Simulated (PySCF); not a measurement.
Geometry:
```tsv
atom	x (Å)	y (Å)	z (Å)
O1	-0.762	-1.061	1.290
V2	-0.325	-0.165	0.025
O3	-1.489	-0.052	-1.082
O4	0.093	1.542	0.595
O5	1.178	-0.931	-0.731
H6	-0.233	2.172	-0.052
H7	1.570	-1.534	-0.095
```

Total charge -1.

Geometry: PBE0-D3(BJ)/def2-TZVP; GIAO absolute shieldings from PySCF 2.14, gas phase, non-relativistic, averaged over equivalent atoms.

At wB97X-D/pcSseg-2 (245 basis functions, 60 s wall time on 1 thread of an Arm Neoverse N1, shared host):
```
atoms  σ (ppm)
O1/O3   -761.2
O4/O5    137.6
   V2  -1552.3
H6/H7    26.24
```

Question: Predict the values at KT3/pcSseg-2 on the same geometry.

Answer: 
| atoms | σ at KT3/pcSseg-2 | change |
| --- | --- | --- |
| O1/O3 | -605.0 | +156.2 |
| O4/O5 | 118.2 | -19.4 |
| V2 | -1413.1 | +139.2 |
| H6/H7 | 25.96 | -0.28 |

The largest change is at O1/O3 (oxygen bonded to V). Cost: 245 basis functions, 63 s wall time on 1 thread of an Arm Neoverse N1, shared host.
